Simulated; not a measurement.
The numbers below are computed, except where a source is named.
All-electron atom: Lr3+ in [Rn] 5f14 (the NIST ground configuration). Level of theory: Dirac Kohn-Sham, PBE, spin-unpolarised, spherical densities, finite nucleus; Fermi nuclear charge, rms radius 5.95 fm (estimated from 0.836 A^(1/3) + 0.57 fm) (a radial shooting solver on a logarithmic mesh with Libxc functionals).

Spin-orbit splittings of the eigenvalues, e(l+1/2) - e(l-1/2), with zeta = 2 splitting/(2l+1) and mean radii in bohr:

| shell | occ. | splitting (eV) | zeta (eV) | <r> j=l-1/2 | <r> j=l+1/2 |
|---|---|---|---|---|---|
| 2p | 6 | 6830 | 4553 | 0.03733 | 0.04918 |
| 3p | 6 | 1619 | 1080 | 0.1149 | 0.1361 |
| 3d | 10 | 303.5 | 121.4 | 0.1165 | 0.1225 |
| 4p | 6 | 445.4 | 296.9 | 0.2620 | 0.3018 |
| 4d | 10 | 77.61 | 31.04 | 0.2947 | 0.3059 |
| 4f | 14 | 21.93 | 6.267 | 0.2873 | 0.2926 |
| 5p | 6 | 118.2 | 78.83 | 0.5501 | 0.6330 |
| 5d | 10 | 17.30 | 6.921 | 0.6869 | 0.7148 |
| 5f | 14 | 2.669 | 0.7625 | 0.9689 | 1.001 |
| 6p | 6 | 18.73 | 12.49 | 1.296 | 1.559 |
| 6d | 0 | 1.237 | 0.4947 | 2.198 | 2.308 |

Cost: the calculation behind this needed 0.23 s on one thread (processor not recorded).
